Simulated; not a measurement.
Species: Am+. Configuration: [Rn] 5f7 7s1.

All-electron calculation, scalar-relativistic Kohn-Sham, XLYP, spin-polarised, spherical densities, finite nucleus; open shells are filled with parallel spins first (spin-orbit coupling, left out, can overturn this in heavy ions); Fermi nuclear charge, rms radius 5.9048 fm. Program: a radial shooting solver on a logarithmic mesh with Libxc functionals.

Energy parts (eV):
| part | energy |
|---|---|
| total | -826377.34 |
| kinetic | 983997.42 |
| electron-nucleus | -2102477.03 |
| Hartree | 305789.14 |
| exchange-correlation | -13686.88 |

Orbitals (lengths in bohr, moments of r in powers of bohr; r(90%) holds 90 % of the orbital's charge):
\begin{tabular}{lrrrr}
orbital & occ. & eigenvalue (eV) & <r^2> & r(90%) \\ \hline
1s up & 1 & -125422.2 & 0.0002389 & 0.0242 \\
1s down & 1 & -125422.2 & 0.0002389 & 0.0242 \\
2s up & 1 & -23748.96 & 0.003553 & 0.0854 \\
2s down & 1 & -23748.93 & 0.003553 & 0.0854 \\
2p up & 3 & -19517.74 & 0.003231 & 0.0840 \\
2p down & 3 & -19517.72 & 0.003231 & 0.0840 \\
3s up & 1 & -6061.896 & 0.02276 & 0.207 \\
3s down & 1 & -6061.174 & 0.02276 & 0.207 \\
3p up & 3 & -4895.847 & 0.02471 & 0.218 \\
3p down & 3 & -4895.091 & 0.02470 & 0.218 \\
3d up & 5 & -3930.096 & 0.02063 & 0.206 \\
3d down & 5 & -3929.504 & 0.02063 & 0.206 \\
4s up & 1 & -1576.348 & 0.1043 & 0.435 \\
4s down & 1 & -1575.875 & 0.1043 & 0.435 \\
4p up & 3 & -1195.713 & 0.1227 & 0.474 \\
4p down & 3 & -1195.320 & 0.1227 & 0.474 \\
4d up & 5 & -828.7888 & 0.1334 & 0.503 \\
4d down & 5 & -828.3547 & 0.1333 & 0.503 \\
4f up & 7 & -446.2877 & 0.1301 & 0.515 \\
4f down & 7 & -445.5939 & 0.1299 & 0.515 \\
5s up & 1 & -358.8385 & 0.4393 & 0.884 \\
5s down & 1 & -356.5261 & 0.4370 & 0.881 \\
5p up & 3 & -239.5041 & 0.5618 & 1.01 \\
5p down & 3 & -236.4782 & 0.5583 & 1.00 \\
5d up & 5 & -118.2090 & 0.7744 & 1.20 \\
5d down & 5 & -114.5321 & 0.7699 & 1.20 \\
6s up & 1 & -57.9731 & 2.136 & 1.97 \\
6s down & 1 & -54.4030 & 2.182 & 1.99 \\
6p up & 3 & -29.8633 & 3.386 & 2.51 \\
6p down & 3 & -27.1740 & 3.539 & 2.58 \\
5f up & 7 & -9.7348 & 2.217 & 2.17 \\
7s up & 1 & -9.3827 & 15.10 & 5.30 \\
7s down & 0 & -8.5832 & 15.80 & 5.40 \\
5f down & 0 & -6.1827 & 2.684 & 2.42 \\
\end{tabular}

The highest occupied level is 7s up at -9.383 eV. The density falls to 0.001 e/bohr^3 at r = 4.50 bohr. Spin moment in Bohr magnetons: 8. Summed over all electrons, <r^2> = 72.19 bohr^2, which gives a Langevin (diamagnetic) susceptibility term of -57.2 x 10^-6 cm^3/mol. For comparison, the ionisation energy in NIST's Atomic Spectra Database is 11.7 eV (semi-empirical). In exact Kohn-Sham theory the highest level is minus the ionisation energy, but local and semilocal functionals leave it too shallow, through self-interaction and a potential that decays too fast; potentials with the right tail come closer. The electron density at the nucleus is 8.758e+06 e/bohr^3 (large components only).

Run time: the run behind this took 0.48 s of wall time on one thread (processor not recorded).
